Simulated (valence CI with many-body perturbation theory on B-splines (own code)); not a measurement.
Values are calculated unless marked as measured or tabulated.
## Bk⁹¹⁺ in three bases

Level of theory: valence CI with perturbative core correlation (CI+MBPT): four valence electrons over a frozen Dirac-Fock core [He], radial functions for each j: 9 s, 9 p, 8 d, 6 f, 3 g, 1 h, with the one-electron correlation potential Σ1 (screened to all orders), the two-electron term Σ2, the three-electron term Σ3, Breit, model QED; selected single and double excitations, second order for the rest, scaled by the run's own slope (own B-spline code, finite nucleus).

The last digits are not significant, and no measured levels were compared; by estimate large intervals hold to a few tenths of a per cent, small ones and those within an open d or f shell to about a per cent.

The reference run has the lowest level (2s^2 2p1/2^2) J=0 and an ionisation energy of 35517.3 eV. Its largest variational space holds 19999 state functions.

Levels are named by their leading jj configuration (3d3/2^4 stands for four electrons in 3d with j = 3/2), which in mixed levels can hold well under half, so a name can repeat and another be missing. Letters in brackets count levels of one name in rising energy.

Changed runs:
A. basis 6 s, 6 p, 5 d, 3 f, 1 g
B. basis 5 s, 5 p, 4 d, 2 f

Excitation energies of the reference run in Ry, and shifts in cm⁻¹:

```
                     Level  Reference      A       B
    (2s^2 2p1/2 2p3/2) J=1     382.22   +622    +377
    (2s^2 2p1/2 2p3/2) J=2     383.34   +882    +914
    (2s 2p1/2^2 2p3/2) J=2     417.81   +485    -240
    (2s 2p1/2^2 2p3/2) J=1     427.37   +498     +52
        (2s^2 2p3/2^2) J=2     770.09  +1101    +778
        (2s^2 2p3/2^2) J=0     777.09   +912    +745
(2s 2p1/2 2p3/2^2) J=2 [a]     797.64   +727    -330
    (2s 2p1/2 2p3/2^2) J=3     800.96  +1385    +761
    (2s 2p1/2 2p3/2^2) J=0     809.11   +506    -232
(2s 2p1/2 2p3/2^2) J=1 [a]     811.46  +1093    +462
(2s 2p1/2 2p3/2^2) J=2 [b]     811.68  +1234    +882
(2s 2p1/2 2p3/2^2) J=1 [b]     812.23  +1030    +441
    Ionisation energy (eV)    35517.3  +0.11  +0.022
```

Time and hardware: 3 timed runs behind this took 5.1 to 18 s of wall time each, on one thread of Arm Neoverse V1. The hosts were shared, so the times are rough.
